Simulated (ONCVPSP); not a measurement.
# Dy: ONCV pseudisation with Wu-Cohen, scalar-relativistic reference atom.

ONCVPSP 4.0.1 input, shortened (lines: element, Z, core and valence counts, functional; n l f; lmax; l rc ep ncon nbas qcut; lloc lpopt rc5 dvloc0; l nproj debl; icmod fcfact rcfact), Wu-Cohen, scalar-relativistic:

```
  Dy 66.00   11    2  -118130      upf
    1    0    2.00
    2    0    2.00
    2    1    6.00
    3    0    2.00
    3    1    6.00
    3    2   10.00
    4    0    2.00
    4    1    6.00
    4    2   10.00
    5    0    2.00
    5    1    6.00
    4    3   10.00
    6    0    2.00
    3
    0    3.55    0.00    4    8    2.10
    1    3.70    0.14    3    6    2.60
    2    3.00    0.08    4    8    3.00
    3    1.15    0.00    4    9   12.60
    4    3    0.80    0.00
    0    2    2.60
    1    2    2.60
    2    2    0.40
    3    1    0.30
    3    2.25    1.70
```

All-electron outer shells of the reference configuration (Wu-Cohen, scalar-relativistic, ld1.x):

| shell | level (eV) | outermost node (bohr) | outermost maximum (bohr) |
| --- | --- | --- | --- |
| 6s | -3.77 | 1.57 | 3.48 |
| 4f | -3.14 | – | 0.54 |

(1) Does the generator finish with these settings?

## Answers

(1) No. ONCVPSP 4.0.1 stopped with "sratom123: lschfb convergence ERROR n,l,iter= 4 3 4": the all-electron bound-state solver failed for one shell.

The ONCVPSP run behind this lasted 0.08 s of wall time on one thread (processor not recorded).
